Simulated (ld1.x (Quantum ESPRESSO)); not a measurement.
lead: TM pseudisation with LDA (PZ), scalar-relativistic reference atom.

```json
{
 "Element": "Pb (Z = 82)",
 "Generator": "ld1.x (Quantum ESPRESSO) 7.5",
 "Type": "norm-conserving Troullier–Martins (Kleinman–Bylander form)",
 "Functional": "LDA (PZ)",
 "Relativity": "scalar-relativistic",
 "Frozen core": "[Xe] 4f14 5d10",
 "Valence charge": "4",
 "Reference configuration": "6s2 6p2",
 "Partial waves": "6s (bound): rc 1.80 bohr; 6p (bound): rc 2.35 bohr",
 "Local potential": "all-electron potential smoothed inside 1.90 bohr (lloc = -2)",
 "Core correction": "a·sin(br)/r model core inside 1.20 bohr"
}
```

All-electron outer shells of the reference configuration (LDA (PZ), scalar-relativistic, ld1.x):

```
shell  level (eV)  outermost node (bohr)  outermost maximum (bohr)
   5p      -85.96                   0.49                      0.88
   5d      -21.29                   0.52                      1.07
   6s      -12.32                   1.01                      1.95
   6p       -3.71                   1.18                      2.63
```

**Question.** Estimate the cutoffs (Ry, on a coarse ladder) from which the occupation-weighted sum of valence levels, in a spherical-Bessel basis at the reference potential, stays within 10 and 1 mRy of its value at 400 Ry.

**Answer.** 21 Ry and 50 Ry.

**Question.** What does a ghost test show?

**Answer.** No extra level below or beside the all-electron valence levels (s, p, d, f tested).

**Question.** Which valence shell sets the plane-wave cutoff?

**Answer.** 6s: its level needs 40 Ry to come within 1 mRy, against 12 Ry for 6p.

**Question.** Tests: 6s2 6p1; 6s2 6p0; 6s1 6p0; 6s0 6p4; 6s2 6p1.5; 6s1 6p2; 6s1 6p3. Which has the largest error in its energy relative to the reference configuration, and how large is it?

**Answer.** 6s1 6p0, with -580 meV (all-electron minus pseudo) on +53.47 eV.

The calculation behind this needed 1.5 s of wall time on one thread (processor not recorded).
